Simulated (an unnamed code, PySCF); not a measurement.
Gas-phase reaction 2 R1 + R2 + 2 R3 → 4 P1 + P2, each structure at its B3LYP-D3(BJ)/def2-TZVP stationary point, reached from a drawn start (curvature not checked).
R1, CH4 (SMILES C) (charge 0, multiplicity 1):
```xyz
5

C      0.00000     0.00000     0.00000
H      0.62892     0.62892     0.62892
H     -0.62892    -0.62892     0.62892
H      0.62892    -0.62892    -0.62892
H     -0.62892     0.62892    -0.62892
```
P1: H2 (SMILES [H][H]), charge 0, multiplicity 1.
R2: H2O (SMILES O), charge 0, multiplicity 1.
R3: SiH4 (SMILES [SiH4]), charge 0, multiplicity 1.
P2: C2H10OSi2 (SMILES C[SiH](C)O[SiH3]), charge 0, multiplicity 1.

P less R. No zero-point or thermal terms. One arrangement of each flexible species, with no search for the lowest.

Frozen-core correlation throughout.

Codes used: unnamed code; PySCF for M06-2X and the D3/D4 terms. All values are computed, each at the level named.

```json
[
 {"level": "PBE-D4/def2-TZVPP", "reaction energy (kcal/mol)": "-22.88"},
 {"level": "B97M-V/def2-TZVPP", "reaction energy (kcal/mol)": "-23.50"},
 {"level": "B3LYP/def2-TZVPP", "reaction energy (kcal/mol)": "-17.84"},
 {"level": "B3LYP-D3(BJ)/def2-TZVPP", "reaction energy (kcal/mol)": "-24.62"},
 {"level": "PBE0/def2-TZVPP", "reaction energy (kcal/mol)": "-18.25"},
 {"level": "M06-2X/def2-TZVPP", "reaction energy (kcal/mol)": "-31.74"},
 {"level": "CAM-B3LYP/def2-TZVPP", "reaction energy (kcal/mol)": "-19.87"},
 {"level": "MP2/cc-pV(Q+d)Z", "reaction energy (kcal/mol)": "…"},
 {"level": "CCSD(T)/cc-pV(D+d)Z", "reaction energy (kcal/mol)": "…"}
]
```

**Question.** Fill in the missing entries.

**Answer.** 
- MP2/cc-pV(Q+d)Z, reaction energy (kcal/mol): -31.86
- CCSD(T)/cc-pV(D+d)Z, reaction energy (kcal/mol): -11.27
